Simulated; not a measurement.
Abridged output of a molecular run:

```
Functional definition: HF
1495 factors; integrals over basis functions are off by at most 1.3e-3 eV
mean field evaluation 1: about -59668.8577 eV, gradient 5.3e1 eV
mean field evaluation 2: about -59669.0309 eV, gradient 5.3e1 eV
mean field evaluation 4: about -59674.0509 eV, gradient 4.2e0 eV
mean field evaluation 8: about -59674.1097 eV, gradient 3.8e-1 eV
mean field evaluation 16: about -59674.1105 eV, gradient 1.5e-6 eV
mean field -59674.11052015 eV, -2192.9831130507 hartree, gradient 1.5e-6 eV, S^2 0.000000; 0 other end points of the search recorded, 0 dependent functions left out
13 core orbitals not correlated: weight in the atoms' cores, before any rotation towards them, 1.000 or more for the frozen orbitals, at most 0.000 for the correlated occupied ones
reference -59674.11052015 eV, -2192.9831130507 hartree; 20, 20 occupied and 209, 209 virtual orbitals, 1495 factors
second order -29.99953764 eV of doubles, -0.00000000 eV of singles
cycle   1  -29.41802324 eV  change    5.8e-1 eV  update   1.3e-1
cycle   2  -30.17605905 eV  change   -7.6e-1 eV  update   3.8e-2
cycle   3  -30.34293097 eV  change   -1.7e-1 eV  update   2.0e-2
cycle   4  -30.32622556 eV  change    1.7e-2 eV  update   5.1e-3
cycle   5  -30.32161884 eV  change    4.6e-3 eV  update   2.3e-3
cycle   6  -30.32327192 eV  change   -1.7e-3 eV  update   7.9e-4
cycle   7  -30.32296695 eV  change    3.0e-4 eV  update   2.8e-4
cycle   8  -30.32281258 eV  change    1.5e-4 eV  update   1.0e-4
cycle   9  -30.32284484 eV  change   -3.2e-5 eV  update   3.9e-5
perturbative correction -1.10927804 eV, -0.0407652161 hartree
Total energy: -59705.54264304 eV, -2194.1382222613 hartree
```

Its atoms:

Cartesian coordinates in Å:
```
C 0.460 1.676 -0.103
O -0.766 1.086 0.256
Ga -0.982 -0.669 0.294
N 0.290 -1.908 -0.014
F -2.570 -1.204 0.779
H 1.313 1.250 0.441
H 0.661 1.587 -1.178
H 0.411 2.742 0.140
H 1.142 -1.684 -0.499
H 0.041 -2.878 -0.116
```

(1) Which basis set was used?
A. def2-SVPD
B. cc-pV(Q+d)Z
C. def2-SVP
D. def2-TZVPP

(2) Write the keys of the input that set method, charge and spin (a neutral closed shell needs none for the last two).

## Answers

(1) D. It gives 242 functions.

(2) 
```yaml
correlation: {method: ccsd_t}
```

Wall times of runs on this molecule (10 atoms): CCSD(T)/def2-SVP single point, 8 s; CCSD(T)/def2-TZVPP single point, 3.2 min. They ran on 4 threads of Arm Neoverse V2. The hosts were shared with other jobs. The program was a development build.
